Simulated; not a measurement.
Consider the ligand exchange at a Ge–C bond: `C=C[CH2][GeH]([F])[F]` + `CCO` → `CC[O][GeH]([F])[F]` + `C=CC`.

Program: an electronic-structure code. Geometries: PBE0-D4/def2-TZVP. ΔE: electronic, gas phase. CCSD(T)/CBS adds triple-zeta CCSD(T) − MP2 to the extrapolated MP2 energy (def2 sets, frozen cores). Functionals use def2-TZVPP. For Ge outer-core shells are correlated without core-valence functions, which leaves a few kJ/mol of doubt a bond. Scalar relativity is left out up to krypton. Each species was taken in one conformer, which may not be the lowest.

`C=C[CH2][GeH]([F])[F]`:

Z-matrix (Å, degrees):
```
C
C 1 1.489
Ge 1 1.942 2 110.6
H 1 1.093 2 112.1 3 -118.1
H 1 1.093 2 111.9 3 119.9
C 2 1.327 1 124.8 3 -106.3
H 2 1.087 1 116.0 3 71.9
F 3 1.731 1 109.0 2 -173.8
F 3 1.731 1 107.9 2 -61.1
H 3 1.531 1 119.4 2 61.8
H 6 1.086 2 121.7 1 -1.8
H 6 1.083 2 121.3 1 178.8
```

`CCO`:

Cartesian coordinates in Å:
```
C 0.485 0.395 0.665
C -0.442 0.112 -0.497
O -0.155 -1.113 -1.142
H 0.266 1.371 1.107
H 1.526 0.389 0.337
H 0.370 -0.357 1.452
H -0.330 0.879 -1.266
H -1.489 0.141 -0.163
H -0.231 -1.818 -0.494
```

`CC[O][GeH]([F])[F]`:

```xyz
12

C     0.946    1.507   -0.846
C     0.694    0.231   -0.085
O    -0.705   -0.041   -0.115
Ge   -1.351   -1.451    0.673
F    -0.840   -1.447    2.319
F    -3.047   -1.215    0.696
H     2.012    1.746   -0.840
H     0.401    2.335   -0.390
H     0.618    1.407   -1.882
H     1.033    0.330    0.953
H     1.252   -0.598   -0.541
H    -1.012   -2.804    0.057
```

`C=CC`:

```xyz
9

C     0.071   -1.192   -0.702
C     0.289    0.091   -0.452
C    -0.202    0.825    0.748
H    -0.504   -1.812   -0.021
H     0.456   -1.670   -1.596
H     0.871    0.672   -1.165
H     0.632    1.247    1.318
H    -0.840    1.666    0.459
H    -0.774    0.172    1.410
```

```
             level  ΔE (kJ/mol)
       LDA (SPW92)        -34.1
        r2SCAN0-D4        -43.7
         CAM-B3LYP        -47.6
SCS-MP2/def2-TZVPP        -49.1
```

Question: What does CCSD(T)/CBS give? (Estimate.)

Answer: the program gave: -40.7 kJ/mol. The listed levels differ from it by 6.6, -3.0, -6.9, -8.4 kJ/mol.

Largest T1 diagnostic among the species: 0.012.

From BLYP to BHLYP (50 % exact exchange), in def2-TZVPP and without D4, ΔE moves by −5.3 kJ/mol. At CCSD(T), def2-SVP lies −13.9 kJ/mol from the extrapolated value and def2-TZVPP −4.9 kJ/mol. Leaving LDA and LC-ωPBE aside and taking each functional with its dispersion term where it has one, the values, not all of them listed here, spread over 14.5 kJ/mol, from B97M-V to PBE-D4.

CCSD(T)/CBS has its own doubt, a few kJ/mol and more with outer-core shells, so smaller differences from it don't rank the levels.

Wall times of runs on species here (9 to 12 atoms): CCSD(T)/def2-SVP single point (4 runs), 0.85 to 17 s each on 2 to 3 threads, plus one NVIDIA H100 GPU for 2 of the runs; PBE-D4/def2-TZVPP single point (4 runs), 1.1 to 17 s each on 2 to 3 threads, plus one NVIDIA H100 GPU for 2 of the runs; r2SCAN0-D4/def2-TZVPP single point (4 runs), 1.7 to 20 s each on 2 to 3 threads, plus one NVIDIA H100 GPU for 2 of the runs; LC-wPBE/def2-TZVPP single point (2 runs), 2.7 to 20 s each on one NVIDIA H100 GPU, with 2 to 3 threads; CCSD(T)/def2-TZVPP single point (4 runs), 7.5 to 30 s each on 2 to 3 threads, plus one NVIDIA H100 GPU for 2 of the runs; PBE0-D4/def2-TZVP vibrational analysis (4 runs), 38 s to 2.6 min each on 2 to 3 threads, plus one NVIDIA H100 GPU for 2 of the runs. The processor wasn't recorded. Some GPUs were shared, and the program was a development build.
